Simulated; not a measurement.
Problem. These are the eigenvalues of the occupied orbitals of an atom or ion with whole-number occupations (eV). Method: non-relativistic Kohn-Sham, PBE, spin-polarised, spherical densities, point nucleus; computed with a radial shooting solver on a logarithmic mesh with Libxc functionals.

orbital  eigenvalue
1s down   -124147.1
1s up     -124147.1
2s up     -23745.35
2s down   -23744.30
2p up     -23113.14
2p down   -23112.53
3s up     -7742.494
3s down   -7727.118
3p up     -7432.193
3p down   -7418.352
3d up     -6855.126
3d down   -6845.389
4s up     -3417.347
4s down   -3405.145
4p up     -3270.132
4p down   -3257.643
4d up     -3000.168
4d down   -2986.569
4f up     -2643.464

Which element is it, and in what charge state? The configuration may be excited. Open shells, if any, are filled with parallel spins first.

Solution. Z = 101, mendelevium, charge +49: Md49+ in [Kr] 4d10 4f6. The list shows which subshells hold electrons but not how many an open one holds; the 1s level, -4562.3 hartree, gives Z - s = 95.5 by -(Z - s)^2/2, which with screening narrows Z to a few neighbours, and the depths of the outer levels then fix element, charge and occupations together.

Timing: the calculation behind this took 0.18 s on one thread (processor not recorded).
